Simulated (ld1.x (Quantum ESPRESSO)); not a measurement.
# Building the TM potential for tungsten (W) (LDA (PZ), scalar-relativistic).

| Quantity | Value |
| --- | --- |
| Element | tungsten (W) |
| Generator | ld1.x (Quantum ESPRESSO) 7.5 |
| Type | norm-conserving Troullier–Martins (Kleinman–Bylander form) |
| Functional | LDA (PZ) |
| Relativity | scalar-relativistic |
| Frozen core | [Kr] 4d10 4f14 |
| Valence charge | 14 |
| Reference configuration | 5s2 5p6 5d4 6s2 6p0 |
| Partial waves | 5s (bound): rc 1.20 bohr; 5d (bound): rc 1.65 bohr; 5p (bound): rc 1.85 bohr |
| Local potential | the p channel |
| Core correction | a·sin(br)/r model core inside 1.10 bohr |

Occupied shells without a wave of their own: 6s. They enter only through the test configuration that unscreens the potential, and ld1.x also counts them in the model core charge.

Problem. Is a potential produced?

Solution. No. ld1.x (Quantum ESPRESSO) 7.5 stopped with "run_pseudo: Errors in PS-KS equation": the pseudo-atom solver did not find the valence states with the expected number of nodes, which is the usual sign of a ghost state. Before that it printed "Warning: n=2, l=0 expected 1 nodes, found 2".

Run time: the calculation behind this lasted 1.1 s of wall time on one thread (processor not recorded).
